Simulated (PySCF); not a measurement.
Isomers of C7H9FO2, one GFN2-xTB conformer each. Single-point energies are computed at PBE0/pcSseg-1 (PySCF, gas phase, no added dispersion term), electronic only.

Task: Rank them by PBE0/pcSseg-1 energy, lowest first (kcal/mol).
A. `[CH:1]#[C:2][C@@H:3]1[CH2:4][O:5][C@@H:6]([F:7])[O:8][C@@H:9]1[CH3:10]` with C2–C3–C4–O5 -68°, C3–C4–O5–C6 -53°, C4–O5–C6–F7 -70°, O5–C6–O8–C9 -54°
B. `[CH3:1][C@H:2]1[CH:3]=[CH:4][O:5][C:6]([O:7][CH2:8][F:9])=[CH:10]1` with O5–C6–O7–C8 -3°, C6–O7–C8–F9 -179°
C. `[CH3:1][CH2:2][C:3]1=[C:4]([CH2:5][F:6])[O:7][CH:8]=[CH:9][O:10]1` with C1–C2–C3–C4 96°, C3–C4–C5–F6 -58°

Result: B (0.0), A (9.4), C (10.1).

Neighbours under 2.5 kcal/mol apart (C#C[C@@H]1CO[C@@H](F)O[C@@H]1C and CCC1=C(CF)OC=CO1) can change places with a better method, another conformer or zero-point energy. GFN2-xTB itself gives, in the same order: 0.0, 9.4, 5.5. Both levels put the same isomer lowest; measured from each level's own lowest isomer, the values differ by up to 4.6 kcal/mol (CCC1=C(CF)OC=CO1: 5.5 against 10.1).

Task: Which frontier levels, dipoles and rotational constants go with these structures?

Result: 
| SMILES | HOMO (eV, PBE0/pcSseg-1) | LUMO (eV) | dipole (D) | A, B, C (MHz) |
| --- | --- | --- | --- | --- |
| C[C@H]1C=COC(OCF)=C1 | -6.14 | 0.10 | 2.86 | 3330, 714.7, 615.2 |
| C#C[C@@H]1CO[C@@H](F)O[C@@H]1C | -7.81 | 0.78 | 2.31 | 2055, 1232, 958.3 |
| CCC1=C(CF)OC=CO1 | -5.58 | -0.31 | 1.05 | 1770, 1273, 816.9 |

Time and hardware: 3 timed runs behind this (PBE0/pcSseg-1 NMR shielding; inputs of 19 atoms) took 39 s to 2 min of wall time each, on one thread of Intel Xeon at 2.5 GHz (where recorded). Some hosts were shared, so the times are rough.
